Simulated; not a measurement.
Species: Th36+. Configuration: [Kr] 4d10 4f8. Method: scalar-relativistic Kohn-Sham, SCAN, spin-polarised, spherical densities, finite nucleus; open shells are filled with parallel spins first (spin-orbit coupling, left out, can overturn this in heavy ions); meta-GGA in the generalised Kohn-Sham scheme; Fermi nuclear charge, rms radius 5.7848 fm; computed with a radial shooting solver on a logarithmic mesh with Libxc functionals.

Unscreened Slater integrals over Kohn-Sham orbitals (eV). They are taken over the spin-up orbitals.

| integral | value |
|---|---|
| F0(4f,4f) | 74.733 |
| F2(4f,4f) | 39.585 |
| F4(4f,4f) | 25.831 |
| F6(4f,4f) | 18.899 |
| F0(4f,4d) | 71.839 |
| F2(4f,4d) | 35.928 |
| F4(4f,4d) | 23.363 |
| G1(4f,4d) | 37.752 |
| G3(4f,4d) | 25.765 |
| G5(4f,4d) | 18.846 |
| F0(4f,4p) | 72.436 |
| F2(4f,4p) | 36.750 |
| G2(4f,4p) | 29.869 |
| G4(4f,4p) | 21.730 |
| F0(4d,4d) | 70.367 |
| F2(4d,4d) | 35.951 |
| F4(4d,4d) | 24.410 |
| F0(4d,4p) | 70.836 |
| F2(4d,4p) | 36.414 |
| G1(4d,4p) | 45.609 |
| G3(4d,4p) | 29.076 |
| F0(4p,4p) | 71.482 |
| F2(4p,4p) | 37.328 |

Derived for the open shells (J is the average intra-shell exchange parameter used in DFT+U). 4f: F4/F2 = 0.653, F6/F2 = 0.477, J = (286 F2 + 195 F4 + 250 F6)/6435 = 3.276 eV.

The run behind this needed 0.22 s of wall time on one thread (processor not recorded).
